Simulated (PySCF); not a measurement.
Isomers of C7H6F3P.

All values: PBE0/pcSseg-1 (PySCF) at GFN2-xTB geometries, gas phase, one conformer each.

Task: Rank by HOMO energy, highest first.
A. `CC1=CP=C(C(F)(F)F)C=C1`
B. `[CH2:1]=[CH:2][P:3]([C:4]#[C:5][CH3:6])[C:7]([F:8])=[C:9]([F:10])[F:11]` with C1–C2–P3–C4 26°, C2–P3–C7–F8 129°
C. `[CH2:1]=[CH:2][C:3]1=[C:4]([CH3:5])[P:6]1[C:7]([F:8])=[C:9]([F:10])[F:11]` with C1–C2–C3–C4 176°, C4–P6–C7–F8 -18°

Result: C (-6.82 eV), B (-7.06 eV), A (-7.60 eV).

Task: Rank by HOMO–LUMO gap, lowest first.
A. `[CH2:1]=[CH:2][P:3]([C:4]#[C:5][CH3:6])[C:7]([F:8])=[C:9]([F:10])[F:11]` with C1–C2–P3–C4 26°, C2–P3–C7–F8 129°
B. `[CH2:1]=[CH:2][c:3]1[cH:4][pH:5][cH:6][c:7]1[C:8]([F:9])([F:10])[F:11]` with C1–C2–C3–C4 -27°
C. `CC1=PC(C(F)(F)F)=CC=C1`

Result: B (4.96 eV), C (5.51 eV), A (6.53 eV).

All values together:

| SMILES | μ (D) | HOMO (eV) | LUMO (eV) | lowest IAO charge (e) | highest IAO charge (e) | lowest Hirshfeld charge (e) | highest Hirshfeld charge (e) |
| --- | --- | --- | --- | --- | --- | --- | --- |
| Cc1cccc(C(F)(F)F)p1 | 4.12 | -7.49 | -1.98 | -0.423 (C) | +0.803 (C) | -0.119 (C) | +0.248 (C) |
| C=Cc1c[pH]cc1C(F)(F)F | 2.41 | -6.93 | -1.97 | -0.373 (C) | +0.800 (C) | -0.104 (C) | +0.260 (C) |
| C=CC1=C(C)P1C(F)=C(F)F | 2.60 | -6.82 | -1.37 | -0.432 (C) | +0.501 (C) | -0.105 (C) | +0.135 (C) |
| Cc1ccc(C(F)(F)F)pc1 | 4.39 | -7.60 | -1.98 | -0.427 (C) | +0.803 (C) | -0.111 (C) | +0.247 (C) |
| C=CP(C#CC)C(F)=C(F)F | 2.92 | -7.06 | -0.53 | -0.440 (C) | +0.622 (P) | -0.141 (C) | +0.194 (P) |

Conformers: `[CH2:1]=[CH:2][c:3]1[cH:4][pH:5][cH:6][c:7]1[C:8]([F:9])([F:10])[F:11]` with C1–C2–C3–C4 -27°; `[CH2:1]=[CH:2][C:3]1=[C:4]([CH3:5])[P:6]1[C:7]([F:8])=[C:9]([F:10])[F:11]` with C1–C2–C3–C4 176°, C4–P6–C7–F8 -18°; `[CH2:1]=[CH:2][P:3]([C:4]#[C:5][CH3:6])[C:7]([F:8])=[C:9]([F:10])[F:11]` with C1–C2–P3–C4 26°, C2–P3–C7–F8 129°.

Time and hardware: 5 timed runs behind this (PBE0/pcSseg-1 NMR shielding; inputs of 17 atoms) needed 46 s to 2.6 min of wall time each (median 61 s), on one thread of various Arm Neoverse and Intel Xeon processors (where recorded). Some hosts were shared with other jobs.
